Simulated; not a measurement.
Np34+, configuration [Kr] 4d10 4f13 (the NIST ground configuration).

Calculated with a radial shooting solver on a logarithmic mesh with Libxc functionals: scalar-relativistic Kohn-Sham, PBEsol, spin-polarised, spherical densities, finite nucleus; open shells are filled with parallel spins first (spin-orbit coupling, left out, can overturn this in heavy ions); Fermi nuclear charge, rms radius 5.7436 fm.

Energy parts (Ry):
| part | energy |
|---|---|
| total | -56352.0586 |
| kinetic | 66638.5482 |
| electron-nucleus | -138112.0272 |
| Hartree | 15985.7227 |
| exchange-correlation | -864.3024 |

Orbitals (lengths in bohr, moments of r in powers of bohr; r(max) is where P^2 peaks; r(90%) holds 90 % of the orbital's charge):
| orbital | occ. | eigenvalue (Ry) | r(90%) | <r> | <r^4> | r(max) |
|---|---|---|---|---|---|---|
| 1s down | 1 | -8826.425 | 0.0249 | 0.01344 | 1.852e-07 | 0.007975 |
| 1s up | 1 | -8826.425 | 0.0249 | 0.01344 | 1.852e-07 | 0.007975 |
| 2s up | 1 | -1722.017 | 0.0881 | 0.05639 | 0.00002518 | 0.04752 |
| 2s down | 1 | -1722.012 | 0.0881 | 0.05639 | 0.00002518 | 0.04752 |
| 2p up | 3 | -1440.319 | 0.0862 | 0.05267 | 0.00002311 | 0.04070 |
| 2p down | 3 | -1440.315 | 0.0862 | 0.05267 | 0.00002311 | 0.04070 |
| 3s up | 1 | -493.9375 | 0.213 | 0.1453 | 0.0008815 | 0.1344 |
| 3s down | 1 | -493.8438 | 0.213 | 0.1453 | 0.0008811 | 0.1344 |
| 3p up | 3 | -415.7984 | 0.224 | 0.1496 | 0.001055 | 0.1374 |
| 3p down | 3 | -415.6991 | 0.224 | 0.1496 | 0.001054 | 0.1373 |
| 3d up | 5 | -349.1488 | 0.210 | 0.1360 | 0.0008112 | 0.1122 |
| 3d down | 5 | -349.0711 | 0.210 | 0.1360 | 0.0008105 | 0.1122 |
| 4s up | 1 | -181.3004 | 0.443 | 0.3107 | 0.01678 | 0.2974 |
| 4s down | 1 | -181.1635 | 0.443 | 0.3108 | 0.01679 | 0.2974 |
| 4p up | 3 | -155.2823 | 0.479 | 0.3329 | 0.02265 | 0.3173 |
| 4p down | 3 | -155.1547 | 0.479 | 0.3329 | 0.02267 | 0.3173 |
| 4d up | 5 | -129.6486 | 0.501 | 0.3411 | 0.02667 | 0.3184 |
| 4d down | 5 | -129.5227 | 0.501 | 0.3412 | 0.02670 | 0.3184 |
| 4f up | 7 | -103.0239 | 0.499 | 0.3277 | 0.02547 | 0.2722 |
| 4f down | 6 | -102.8812 | 0.499 | 0.3279 | 0.02554 | 0.2723 |

The highest occupied level is 4f down at -1399.8 eV. For comparison, the ionisation energy in NIST's Atomic Spectra Database is 1360 eV (theoretical). In exact Kohn-Sham theory the highest level is minus the ionisation energy; the functional's error, spin-orbit coupling or QED terms that a run lacks, the filling of open shells and the uncertainty of a tabulated value can all part the two. The density falls to 0.001 e/bohr^3 at r = 1.08 bohr. The electron density at the nucleus is 7.441e+06 e/bohr^3 (large components only). The spin density at the nucleus is -19.09 e/bohr^3 (1s 0.04, 2s -4.40, 3s -33.78, 4s 19.05).

The run behind this needed 0.19 s of wall time on one thread (processor not recorded).
